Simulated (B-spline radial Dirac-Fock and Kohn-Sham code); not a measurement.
# Core-level shifts of protactinium with charge state

Calculated with a B-spline atomic structure program, using relaxed Dirac-Fock hole states (ΔSCF) with Breit and QED corrections and a finite nucleus. Each ion is free and in its tabulated ground configuration. Electron correlation is not included.

Reference: Pa⁵⁶⁺, [Ar] 3d10 4s2 4p5, with L1 24304.6 eV, M1 8414.3 eV, M5 6490.7 eV, N1 4011.3 eV, N2,3 3657.8 eV. Shifts from it, in eV (a dash: the subshell is empty, belongs to an open shell averaged over j, or its hole state is left out as unreliable):

```tsv
ion	configuration	L1	M1	M5	N1	N2,3
Pa⁵⁷⁺	[Ar] 3d10 4s2 4p4	+107.8	+94.6	+95.9	+70.9	+75.3
Pa⁵⁸⁺	[Ar] 3d10 4s2 4p3	+216.4	+189.9	+192.5	+142.3	+151.0
Pa⁵⁹⁺	[Ar] 3d10 4s2 4p2	+326.0	+285.9	+289.8	+214.0	+227.2
Pa⁶⁰⁺	[Ar] 3d10 4s2 4p1	?	?	?	?	?
```

Q: Give the missing shifts for Pa⁶⁰⁺.

A: L1 +436.5, M1 +382.5, M5 +387.8, N1 +286.2, N2,3 +303.9 (eV).
